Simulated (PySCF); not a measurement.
H2AlF3O2Si (SMILES [OH][Al]([OH])[Si](F)(F)F), singlet, at a GFN2-xTB geometry (such geometries of metal compounds can be far from the true shape); M062X/6-31G, COSMO(acetonitrile) (PySCF).

Here is a job for PySCF.
```python
from pyscf import gto, scf, dft, solvent

mol = gto.M(
    atom='''
Si    0.909012    0.059754   -0.007058
F     1.514935    1.532986    0.121395
F     1.683800   -0.459050   -1.304809
F     1.710313   -0.680833    1.160453
Al   -1.463464   -0.113089    0.007206
O    -1.952013   -1.676739   -0.051086
O    -2.180382    1.359104    0.073796
H    -2.239880   -2.578152   -0.082683
H    -2.583519    2.214907    0.112788
''',
    basis='6-31g',
    charge=0,
    spin=0,
    verbose=4,
)

mf = dft.RKS(mol)
mf.xc = 'm062x'
mf = mf.PCM()
mf.with_solvent.method = 'COSMO'
mf.with_solvent.eps = 35.688
mf.kernel()
mf.analyze()
```

Task: Write the output that PySCF gives for this input, abridged.

Result: 
```
PySCF version 2.14.0

[INPUT] verbose = 4
[INPUT] num. atoms = 9
[INPUT] num. electrons = 72
[INPUT] charge = 0
[INPUT] spin (= nelec alpha-beta = 2S) = 0
[INPUT] symmetry False subgroup None
[INPUT] Mole.unit = angstrom
[INPUT] Symbol           X                Y                Z      unit          X                Y                Z       unit  Magmom
[...]
nuclear repulsion = 466.176468076204
number of shells = 43
number of NR pGTOs = 210
number of NR cGTOs = 75
basis = 6-31g
ecp = {}

******** <class 'pyscf.solvent._attach_solvent.PCMRKS'> ********
method = PCMRKS
initial guess = minao
damping factor = 0
level_shift factor = 0
DIIS = <class 'pyscf.scf.diis.CDIIS'>
diis_start_cycle = 1
diis_space = 8
diis_damp = 0
SCF conv_tol = 1e-09
SCF conv_tol_grad = None
SCF max_cycles = 50
direct_scf = True
direct_scf_tol = 1e-13
XC library pyscf.dft.libxc version 7.1.2
    S. Lehtola, C. Steigemann, M. J. T. Oliveira, and M. A. L. Marques,  SoftwareX 7, 1–5 (2018)
XC functionals = m062x
    Y. Zhao and D. G. Truhlar,  Theor. Chem. Acc. 120, 215 (2008)
    Y. Zhao and D. G. Truhlar,  Theor. Chem. Acc. 120, 215 (2008)
radial grids:
    Treutler-Ahlrichs [JCP 102, 346 (1995); DOI:10.1063/1.469408] (M4) radial grids

becke partition: Becke, JCP 88, 2547 (1988); DOI:10.1063/1.454033
pruning grids: <function nwchem_prune>
grids dens level: 3
symmetrized grids: False
atomic radii adjust function: <function treutler_atomic_radii_adjust>
small_rho_cutoff = 0
******** <class 'pyscf.solvent.pcm.PCM'> (In testing) ********

WARN: PCM is an experimental feature. It is still in testing.
Features and APIs may be changed in the future.

lebedev_order = 29 (302 grids per sphere)
eps = 35.688
frozen = False
Set gradient conv threshold to 3.16228e-05
Initial guess from minao.
tot grids = 128928
PCM E_diel = -0.000796384074232169
Solvent Energy = -0.000796384074232169
init E= -983.672606888617
[...]
PCM E_diel = -0.0314222392812883
Solvent Energy = -0.0314222392812883
cycle= 1 E= -982.700666731428  delta_E= 0.972  |g|= 1.18  |ddm|= 2.86
[...]
PCM E_diel = -0.0207045768197904
Solvent Energy = -0.0207045768197904
cycle= 2 E= -982.632476765187  delta_E= 0.0682  |g|= 1.38  |ddm|= 1.92
[...]
PCM E_diel = -0.0254799674445463
Solvent Energy = -0.0254799674445463
cycle= 3 E= -982.971460748845  delta_E= -0.339  |g|= 0.0786  |ddm|= 0.971
[...]
PCM E_diel = -0.0259469507019884
Solvent Energy = -0.0259469507019884
cycle= 4 E= -982.972381186594  delta_E= -0.00092  |g|= 0.0442  |ddm|= 0.104
[...]
PCM E_diel = -0.0258485150073854
Solvent Energy = -0.0258485150073854
cycle= 5 E= -982.972711396287  delta_E= -0.00033  |g|= 0.00329  |ddm|= 0.0323
[...]
PCM E_diel = -0.0258961115729347
Solvent Energy = -0.0258961115729347
cycle= 6 E= -982.972716230016  delta_E= -4.83e-06  |g|= 0.000551  |ddm|= 0.00829
[...]
PCM E_diel = -0.0259010733146792
Solvent Energy = -0.0259010733146792
cycle= 7 E= -982.972716390993  delta_E= -1.61e-07  |g|= 8.62e-05  |ddm|= 0.00164
[...]
PCM E_diel = -0.0259019101772849
Solvent Energy = -0.0259019101772849
cycle= 8 E= -982.972716396219  delta_E= -5.23e-09  |g|= 3.75e-05  |ddm|= 0.000284
[...]
PCM E_diel = -0.0259018687512447
Solvent Energy = -0.0259018687512447
cycle= 9 E= -982.972716396484  delta_E= -2.65e-10  |g|= 1.65e-05  |ddm|= 4.02e-05
[...]
PCM E_diel = -0.0259018057253524
Solvent Energy = -0.0259018057253524
Extra cycle  E= -982.972716396489  delta_E= -5.23e-12  |g|= 1.94e-05  |ddm|= 2.7e-05
converged SCF energy = -982.972716396489
**** SCF Summaries ****
Total Energy =                        -982.972716396489432
Nuclear Repulsion Energy =             466.176468076203946
One-electron Energy =                -2293.992431505246714
Two-electron Energy =                  844.869148838278875
Two-electron Coulomb Energy =          934.004237103876221
DFT Exchange-Correlation Energy =      -89.135088265597389
HOMO-LUMO gap [eV] =                     9.986598298558427
**** MO energy ****
[...]
 ** Mulliken pop on meta-lowdin orthogonal AOs  **
 ** Mulliken pop  **
 ** Mulliken atomic charges  **
charge of    0Si =      1.20928
charge of    1F =     -0.48868
charge of    2F =     -0.48705
charge of    3F =     -0.48722
charge of    4Al =      0.99748
charge of    5O =     -0.75204
charge of    6O =     -0.75159
charge of    7H =      0.37978
charge of    8H =      0.38003
Dipole moment(X, Y, Z, Debye): -7.15815, -0.62754,  0.02375
```
